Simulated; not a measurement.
Reactions of C3H7FOSi (`CC(C)O[Si]F`).

Calculated with an electronic-structure code (gas phase, PBE0-D4/def2-TZVP geometries, no zero-point term in ΔE). CCSD(T)/CBS adds triple-zeta CCSD(T) − MP2 to the extrapolated MP2 energy (def2 sets, frozen cores). This one scheme is used for every species. DFT in def2-TZVPP. Elements past krypton have def2 core potentials. For Ga, Ge, In outer-core shells are correlated without core-valence functions, which leaves a few kJ/mol of doubt a bond. Scalar relativity is left out up to krypton. Each species was taken in one conformer, which may not be the lowest.

```json
{"reaction": "`CC(C)O[Si]F` + `[OH][Ge][F]` → `CC(C)[O][Ge][F]` + `O[Si]F`", "ωB97M-V (kJ/mol)": "6", "ωB97X-V (kJ/mol)": "7", "HF/CBS(def2) (kJ/mol)": "12", "PBE0-D4 (kJ/mol)": "7", "CCSD(T)/CBS(def2) (kJ/mol)": "5"}
{"reaction": "`CC(C)O[Si]F` → `F[SiH]` + `CC(C)=O`", "ωB97M-V (kJ/mol)": "255", "ωB97X-V (kJ/mol)": "254", "HF/CBS(def2) (kJ/mol)": "219", "PBE0-D4 (kJ/mol)": "256", "CCSD(T)/CBS(def2) (kJ/mol)": "256"}
{"reaction": "`CC(C)O[Si]F` → `C=C[SiH](F)OC`", "ωB97M-V (kJ/mol)": "9", "ωB97X-V (kJ/mol)": "0", "HF/CBS(def2) (kJ/mol)": "-32", "PBE0-D4 (kJ/mol)": "5", "CCSD(T)/CBS(def2) (kJ/mol)": "-6"}
{"reaction": "`CC(C)O[Si]F` → `C[Si]1(F)CCO1`", "ωB97M-V (kJ/mol)": "-68", "ωB97X-V (kJ/mol)": "-81", "HF/CBS(def2) (kJ/mol)": "-71", "PBE0-D4 (kJ/mol)": "-83", "CCSD(T)/CBS(def2) (kJ/mol)": "-73"}
{"reaction": "`CC(C)O[Si]F` + `[Cl][GaH][Cl]` → `F[Si]Cl` + `CC(C)[O][GaH][Cl]`", "ωB97M-V (kJ/mol)": "79", "ωB97X-V (kJ/mol)": "80", "HF/CBS(def2) (kJ/mol)": "100", "PBE0-D4 (kJ/mol)": "77", "CCSD(T)/CBS(def2) (kJ/mol)": "76"}
{"reaction": "`CC(C)O[Si]F` + `BNC(C)C` → `BN(C(C)C)C(C)C` + `O[Si]F`", "ωB97M-V (kJ/mol)": "-2", "ωB97X-V (kJ/mol)": "1", "HF/CBS(def2) (kJ/mol)": "28", "PBE0-D4 (kJ/mol)": "0", "CCSD(T)/CBS(def2) (kJ/mol)": "-6"}
{"reaction": "`CC(C)O[Si]F` + `C[N](C)[InH][SH]` → `CC(C)O[SiH]` + `C[N](C)[In]([F])[SH]`", "ωB97M-V (kJ/mol)": "152", "ωB97X-V (kJ/mol)": "144", "HF/CBS(def2) (kJ/mol)": "144", "PBE0-D4 (kJ/mol)": "146", "CCSD(T)/CBS(def2) (kJ/mol)": "142"}
{"reaction": "`CC(C)O[Si]F` → `C/C([SiH3])=C(/O)F`", "ωB97M-V (kJ/mol)": "296", "ωB97X-V (kJ/mol)": "281", "HF/CBS(def2) (kJ/mol)": "294", "PBE0-D4 (kJ/mol)": "268", "CCSD(T)/CBS(def2) (kJ/mol)": "297"}
{"reaction": "`CC(C)O[Si]F` + H₂ → `CC(C)O[SiH]` + H–F", "ωB97M-V (kJ/mol)": "189", "ωB97X-V (kJ/mol)": "186", "HF/CBS(def2) (kJ/mol)": "180", "PBE0-D4 (kJ/mol)": "176", "CCSD(T)/CBS(def2) (kJ/mol)": "180"}
{"reaction": "`CC(C)O[Si]F` → `O[Si]F` + `C=CC`", "ωB97M-V (kJ/mol)": "77", "ωB97X-V (kJ/mol)": "87", "HF/CBS(def2) (kJ/mol)": "52", "PBE0-D4 (kJ/mol)": "86", "CCSD(T)/CBS(def2) (kJ/mol)": "72"}
```

Largest T1 diagnostic: 0.015, for `F[SiH]`.

Wall times of runs on species here (2 to 24 atoms): B97M-V/def2-TZVPP single point (12 runs), 0.15 to 11 s each on 2 to 4 threads, plus one NVIDIA H100 GPU for one of the runs; wB97X-V/def2-TZVPP single point (20 runs), 0.15 to 19 s each on 2 to 4 threads, plus one NVIDIA H100 GPU for 8 of the runs; CCSD(T)/def2-TZVPP single point (20 runs), 0.1 s to 11 min each on 2 to 4 threads, plus one NVIDIA H100 GPU for 8 of the runs; PBE0-D4/def2-TZVP vibrational analysis (11 runs), 0.15 s to 3.2 min each on 2 to 4 threads. They ran on various AMD EPYC, Arm Neoverse and Intel Xeon processors (where recorded). Some hosts and some GPUs were shared, so the times are rough. The program was a development build.
